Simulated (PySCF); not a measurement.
C2H4Cl2Si, SMILES Cl/C=C\[SiH2]Cl. Heavy atoms are numbered as in [Cl:1]/[CH:2]=[CH:3]\[SiH2:4][Cl:5]. Hydrogens are named by the atom that carries them.

Coordinates come from a PBE0-D3(BJ)/def2-SVP optimisation. The structure was generated by enumeration; whether it is a known compound was not checked. Other conformers were not sampled.

All values below come from B3LYP/def2-TZVP (PySCF).

Atomic charges (e), one atom of each kind:

| atom | Mulliken | Löwdin | IAO | meta-Löwdin |
|---|---|---|---|---|
| Cl1 | -0.08 | 0.39 | -0.01 | -0.03 |
| C2 (CH) | -0.05 | -0.46 | -0.13 | -0.07 |
| C3 (CH) | -0.27 | -0.33 | -0.47 | -0.38 |
| Si4 (SiH2) | 0.44 | 0.01 | 0.85 | 0.71 |
| Cl5 | -0.27 | 0.19 | -0.33 | -0.31 |
| H on C2 | 0.15 | 0.13 | 0.17 | 0.14 |
| H on C3 | 0.14 | 0.15 | 0.17 | 0.14 |
| H on Si4 | -0.03 | -0.03 | -0.13 | -0.10 |

Give the Mayer and Wiberg (Löwdin basis) orders of the bonds. (Estimate from the structure and the level; the computed values follow.)


```tsv
bond	Mayer	Wiberg
Cl1–C2	1.12	1.71
C2–C3	1.88	2.15
C3–Si4	0.95	1.13
Si4–Cl5	1.12	1.79
```
